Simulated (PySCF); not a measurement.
Compound: C₅H₁₀O₃Si.
Cartesian coordinates in Å at the PBE0-D3(BJ)/def2-SVP level; atoms count from 1:
```xyz
19
C5H10O3Si angstrom
C      0.8553    2.5150   -0.6657
C      1.0064    1.3134   -1.2368
Si     0.1589   -0.1780   -0.5496
O      1.2454   -1.3641   -0.2149
C      2.5312   -1.2299    0.3215
O     -1.0587   -0.8028   -1.5006
C     -2.2255   -0.9729   -0.7206
C     -2.1635    0.0466    0.4282
O     -0.8017    0.2324    0.7592
H      1.3488    3.4134   -1.0532
H      0.2248    2.6429    0.2213
H      1.6514    1.2245   -2.1202
H      2.5166   -1.3773    1.4148
H      3.1893   -1.9955   -0.1185
H      2.9729   -0.2377    0.1172
H     -2.2624   -2.0048   -0.3250
H     -3.1170   -0.8184   -1.3488
H     -2.7188   -0.3070    1.3117
H     -2.6042    1.0110    0.1137
```

All values: PBE0/pcSseg-1 (PySCF, non-relativistic), on one gas-phase PBE0-D3(BJ)/def2-SVP geometry that isn't relaxed in the solvent. The solvent is an IEF-PCM continuum (Bondi radii, 1.10 Å for H, scaled by 1.2). Specific hydrogen bonds and non-electrostatic terms are outside this model.

| run | E − E(gas) (kJ/mol) | HOMO (eV) | HOMO–LUMO gap (eV) | dipole (D) |
| --- | --- | --- | --- | --- |
| gas | 0.00 | -7.69 | 7.09 | 1.31 |
| P | -23.83 | -7.77 | 7.20 | 1.64 |
| Q | -10.80 | -7.72 | 7.14 | 1.45 |

Task: The runs were made in cyclohexane and dichloromethane. Which run belongs to which solvent?

Result: P = dichloromethane, Q = cyclohexane. The dielectric constants are 2.017 (cyclohexane), 8.93 (dichloromethane), and the energy falls further as ε rises. In this model the ground state sees the solvent through ε alone.

Task: How constant is the ratio of the lowering to (ε − 1)/(2ε + 1)?

Result: 
| solvent | (ε − 1)/(2ε + 1) | E − E(gas) (kJ/mol) | ratio (kJ/mol) | polarisation term (kJ/mol) |
| --- | --- | --- | --- | --- |
| cyclohexane | 0.202 | -10.80 | -53.5 | -11.32 |
| dichloromethane | 0.420 | -23.83 | -56.7 | -26.49 |

The ratio changes by +6.0 % in size from cyclohexane to dichloromethane. The polarisation term is half the interaction of the solute with the induced surface charges.

The run took 33 s of wall time on one thread of an Arm Neoverse V2, on a shared host, and the process peaked at 1.2 GiB of memory. This is the whole shielding run at PBE0/pcSseg-1 in dichloromethane, SCF included.
